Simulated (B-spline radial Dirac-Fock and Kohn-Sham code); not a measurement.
## Binding energies of Es⁴⁷⁺

System: the Es⁴⁷⁺ ion in the configuration [Kr] 4d10 4f6; nuclear rms radius 5.8505 fm (A = 252).

The run's input, task.json:

```json
{"items": [{
  "Z": 99,
  "q": 47,
  "cfg": [[1, 0, 2], [2, 0, 2], [2, 1, 6], [3, 0, 2], [3, 1, 6], [3, 2, 10], [4, 0, 2], [4, 1, 6], [4, 2, 10], [4, 3, 6]],
  "A": 252,
  "rrms": 5.8505,
  "do": ["binding"]
}]}
```

Command: `python xray_run.py task.json out`

The computed values come from a radial B-spline solver: ΔSCF Dirac-Fock with Breit, self-energy and vacuum polarisation, finite nucleus, configuration average. The model has no electron correlation. Energies are counted from the vacuum level.

All terms are in eV, carry their sign (relaxation lowers the binding energy) and add up to the binding energy; ⟨r⟩ is the mean radius of the orbital in the initial state.

```tsv
subshell	−ε (Koopmans)	relaxation	Breit	QED	binding energy	⟨r⟩ (bohr)
K (1s)	141560.9	-83.98	-622.43	-333.84	140520.6	0.012
L1 (2s)	29084.9	-39.86	-81.60	-58.13	28905.3	0.050
L2 (2p1/2)	28167.7	-46.11	-134.63	-6.88	27980.0	0.040
L3 (2p3/2)	22610.5	-38.61	-68.00	-8.16	22495.7	0.051
M1 (3s)	9104.9	-14.70	-17.66	-13.80	9058.7	0.131
M2 (3p1/2)	8688.7	-16.20	-28.89	-2.10	8641.5	0.122
M3 (3p3/2)	7357.4	-13.09	-14.07	-2.35	7327.9	0.142
M4 (3d3/2)	6719.8	-16.17	-12.80	0.82	6691.6	0.122
M5 (3d5/2)	6463.4	-15.13	-8.79	0.21	6439.7	0.127
N1 (4s)	3798.6	-2.88	-5.27	-4.14	3786.3	0.274
N2 (4p1/2)	3605.4	-3.10	-8.38	-0.60	3593.3	0.270
N3 (4p3/2)	3204.4	-2.30	-3.91	-0.71	3197.5	0.301
N4 (4d3/2)	2902.3	-2.64	-3.35	0.22	2896.5	0.291
N5 (4d5/2)	2826.8	-2.37	-2.20	0.04	2822.3	0.300
N6,7 (4f)	2455.5	-2.99	-0.74	0.18	2452.0	0.278
```

For the deepest level, K (1s), the Breit terms make up -0.443 % of the binding energy, QED -0.238 % and orbital relaxation -0.060 %.

Going to the tabulated ground configuration of the next ion removes an electron from N6,7 (4f), computed at 2452.0 eV. NIST lists 2410 ± 120 eV as the ionisation energy of this species (theoretical), -41.98 eV from the computed value, within the stated uncertainty.
